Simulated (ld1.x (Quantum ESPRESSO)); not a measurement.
## Pseudopotential generation for oxygen: ultrasoft, LDA (PZ), non-relativistic.

oxygen, ultrasoft, made with ld1.x (Quantum ESPRESSO) 7.5 (LDA (PZ), non-relativistic). Core [He], reference 2s2 2p3 (charge +1). Waves: 2s (bound): rcut 0.70, rcutus 0.85 bohr; 2s channel at -0.8 Ry: rcut 0.70, rcutus 0.85 bohr; 2p (bound): rcut 1.10, rcutus 1.45 bohr; 2p channel at -1.25 Ry: rcut 1.10, rcutus 1.45 bohr. Local part: all-electron potential smoothed inside 1.45 bohr (lloc = -1). Core correction: none. Augmentation charge: built from norm-conserving waves at rcut, not smoothed further.

All-electron outer shells of the reference configuration (LDA (PZ), non-relativistic, ld1.x):

| shell | level (eV) | outermost node (bohr) | outermost maximum (bohr) |
| --- | --- | --- | --- |
| 2s | -39.34 | 0.28 | 0.86 |
| 2p | -24.60 | – | 0.78 |

Problem. Estimate the cutoffs (Ry, on a coarse ladder) from which the occupation-weighted sum of valence levels, in a spherical-Bessel basis at the reference potential, stays within 10 and 1 mRy of its value at 400 Ry.

Solution. 35 Ry and 70 Ry.

Problem. Does the potential have ghost states?

Solution. No extra level below or beside the all-electron valence levels (s, p, d, f tested).

Problem. Is the overlap operator S = 1 + Σ q|β⟩⟨β| positive definite (Bessel basis up to 400 Ry)?

Solution. Yes: its lowest eigenvalue is 0.61 (s channel).

Problem. Tests: 2s2 2p4; 2s2 2p2; 2s2 2p1; 2s0 2p6; 2s1 2p5; 2s2 2p4.3; 2s2 2p0. Which has the largest error in its energy relative to the reference configuration, and how large is it?

Solution. 2s2 2p0, with +768 meV (all-electron minus pseudo) on +164.64 eV.

Cost: the calculation behind this took 2.4 s on one thread (processor not recorded).
